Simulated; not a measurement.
All-electron atom: La4+ in [Kr] 4d8 5s2 5p5 4f2 (not the ground configuration).

Calculated with a radial shooting solver on a logarithmic mesh with Libxc functionals: scalar-relativistic Kohn-Sham, SCAN, spin-polarised, spherical densities, finite nucleus; open shells are filled with parallel spins first (spin-orbit coupling, left out, can overturn this in heavy ions); meta-GGA in the generalised Kohn-Sham scheme; Fermi nuclear charge, rms radius 4.855 fm.

Energy parts (eV):
| part | energy |
|---|---|
| total | -230858.65 |
| kinetic | 244206.66 |
| electron-nucleus | -556334.41 |
| Hartree | 86780.09 |
| exchange-correlation | -5511.00 |

Orbitals (lengths in bohr, moments of r in powers of bohr; <r^-3> diverges for s and p1/2; r(max) is where P^2 peaks):
orbital  occ.  eigenvalue (eV)      <r^2>   r(max)  <r^-3>
1s up       1        -38865.46  0.0008540  0.01608       -
1s down     1        -38865.33  0.0008540  0.01608       -
2s up       1        -6250.572    0.01360  0.09083       -
2s down     1        -6249.675    0.01360  0.09083       -
2p up       3        -5603.870    0.01084  0.07314    7491
2p down     3        -5603.038    0.01084  0.07314    7492
3s up       1        -1381.370    0.09245   0.2597       -
3s down     1        -1380.233    0.09234   0.2598       -
3p up       3        -1173.283    0.09262   0.2543    1493
3p down     3        -1171.999    0.09248   0.2543    1495
3d up       5        -875.6168    0.07952   0.2101   204.5
3d down     5        -874.0776    0.07937   0.2101   204.6
4s up       1        -318.0036     0.4781   0.6073       -
4s down     1        -312.3132     0.4785   0.6068       -
4p up       3        -249.5682     0.5386   0.6334   319.4
4p down     3        -243.9001     0.5397   0.6330   318.8
4d up       5        -150.3174     0.6649   0.6673   36.39
4d down     3        -144.7374     0.6696   0.6670   36.26
5s up       1         -78.2061      2.497    1.378       -
5s down     1         -75.2906      2.577    1.392       -
5p up       3         -59.6299      3.129    1.526   55.10
5p down     2         -57.1819      3.240    1.542   52.22
4f up       2         -45.7490      1.246   0.7138   4.420

The highest occupied level is 4f up at -45.749 eV. The density falls to 0.001 e/bohr^3 at r = 3.32 bohr.

Empty levels of this run are not shown, since the potential may be unsettled where no density lies.

Run time: the run behind this took 0.23 s of wall time on one thread (processor not recorded).
